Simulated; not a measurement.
`CN(C)BN` + SiH₄ → `CN(C)B[SiH3]` + NH₃  (formal exchange of groups at a B–N bond)

Calculated with an electronic-structure code (gas phase, PBE0-D4/def2-TZVP geometries, no zero-point term in ΔE). CCSD(T)/CBS adds triple-zeta CCSD(T) − MP2 to the extrapolated MP2 energy (def2 sets, frozen cores). This one scheme is used for every species. Functionals use def2-TZVPP. B3LYP here is the variant with VWN-RPA as its local correlation; programs differ in this. One conformer a species, not always the lowest.

`CN(C)BN`:

Cartesian coordinates in Å:
```
C -0.077 -0.431 1.340
N 0.133 0.263 0.099
C 0.771 1.542 0.265
B -0.230 -0.232 -1.172
N -0.850 -1.480 -1.394
H -0.572 -1.389 1.181
H 0.873 -0.629 1.854
H -0.703 0.157 2.024
H 0.903 2.020 -0.705
H 0.173 2.209 0.901
H 1.758 1.440 0.737
H 0.005 0.455 -2.128
H -1.096 -2.145 -0.684
H -1.088 -1.780 -2.321
```

SiH₄:

```xyz
5

Si    0.000    0.000    0.000
H    -1.179   -0.092   -0.897
H     0.372   -1.359    0.468
H    -0.333    0.852    1.169
H     1.140    0.598   -0.740
```

`CN(C)B[SiH3]`:

Cartesian coordinates in Å:
```
C 1.111 0.676 -1.609
N 0.240 0.235 -0.539
C -1.156 0.466 -0.842
B 0.723 -0.338 0.627
Si -0.368 -0.993 2.189
H 0.981 1.748 -1.797
H 0.878 0.146 -2.540
H 2.149 0.486 -1.344
H -1.785 0.125 -0.022
H -1.342 1.533 -1.010
H -1.446 -0.068 -1.754
H 1.917 -0.454 0.710
H -1.850 -0.845 2.075
H -0.096 -2.442 2.424
H 0.044 -0.275 3.431
```

NH₃:

Z-matrix (Å, degrees):
```
N
H 1 1.013
H 1 1.013 2 107.1
H 1 1.013 2 107.1 3 -114.5
```

```json
{"level": "PBE-D4", "ΔE (kcal/mol)": "21.4", "difference from CCSD(T)/CBS": "-1.6"}
{"level": "r2SCAN-D4", "ΔE (kcal/mol)": "23.9", "difference from CCSD(T)/CBS": "0.9"}
{"level": "PBE0-D4", "ΔE (kcal/mol)": "22.7", "difference from CCSD(T)/CBS": "-0.3"}
{"level": "ωB97M-V", "ΔE (kcal/mol)": "25.1", "difference from CCSD(T)/CBS": "2.1"}
{"level": "B2PLYP", "ΔE (kcal/mol)": "25.3", "difference from CCSD(T)/CBS": "2.3"}
{"level": "PBE", "ΔE (kcal/mol)": "22.0", "difference from CCSD(T)/CBS": "-1.0"}
{"level": "r2SCAN", "ΔE (kcal/mol)": "24.0", "difference from CCSD(T)/CBS": "1.0"}
{"level": "B3LYP", "ΔE (kcal/mol)": "25.6", "difference from CCSD(T)/CBS": "2.6"}
{"level": "HF/def2-TZVPP", "ΔE (kcal/mol)": "29.3", "difference from CCSD(T)/CBS": "6.3"}
{"level": "MP2/def2-TZVPP", "ΔE (kcal/mol)": "24.6", "difference from CCSD(T)/CBS": "1.6"}
{"level": "SCS-MP2/def2-TZVPP", "ΔE (kcal/mol)": "25.0", "difference from CCSD(T)/CBS": "2.0"}
{"level": "CCSD/def2-TZVPP", "ΔE (kcal/mol)": "24.1", "difference from CCSD(T)/CBS": "1.1"}
{"level": "MP2/def2-QZVPP", "ΔE (kcal/mol)": "24.5", "difference from CCSD(T)/CBS": "1.5"}
{"level": "HF/CBS(def2)", "ΔE (kcal/mol)": "29.4", "difference from CCSD(T)/CBS": "6.4"}
{"level": "MP2/CBS(def2)", "ΔE (kcal/mol)": "24.3", "difference from CCSD(T)/CBS": "1.3"}
{"level": "CCSD/CBS(def2)", "ΔE (kcal/mol)": "23.8", "difference from CCSD(T)/CBS": "0.8"}
{"level": "CCSD(T)/CBS", "ΔE (kcal/mol)": "23.0", "difference from CCSD(T)/CBS": "0"}
```

Largest T1 diagnostic among the species: 0.013.

The D4 term adds −0.9 kcal/mol with B3LYP and −0.6 kcal/mol with PBE0; it sums over pairs of atoms, weighted by their polarisabilities, and B3LYP, whose exchange is more repulsive, gets the larger term. In def2-TZVPP, CCSD(T) changes the Hartree–Fock value by −6.0 kcal/mol (the triples alone add −0.9 kcal/mol) and MP2 changes it by −4.6 kcal/mol.

CCSD(T)/CBS has its own doubt, a few kJ/mol and more with outer-core shells, so smaller differences from it don't rank the levels.

Wall times of runs on species here (4 to 15 atoms): PBE0-D4/def2-TZVPP single point (4 runs), 0.45 to 2.9 s each; B97M-V/def2-TZVPP single point (3 runs), 1.2 to 9.5 s each; wB97M-V/def2-TZVPP single point (4 runs), 1.9 to 12 s each; PBE0-D4/def2-TZVP vibrational analysis (3 runs), 7.5 s to 3 min each; PBE0-D4/def2-TZVP relaxation (4 runs), 2 to 41 s each; CCSD(T)/def2-TZVPP single point (4 runs), 1 s to 5.9 min each. They ran on 2 to 4 threads of AMD EPYC 7R13 or Intel Xeon Platinum 8581C (where recorded). Some hosts were shared with other jobs. The program was a development build.
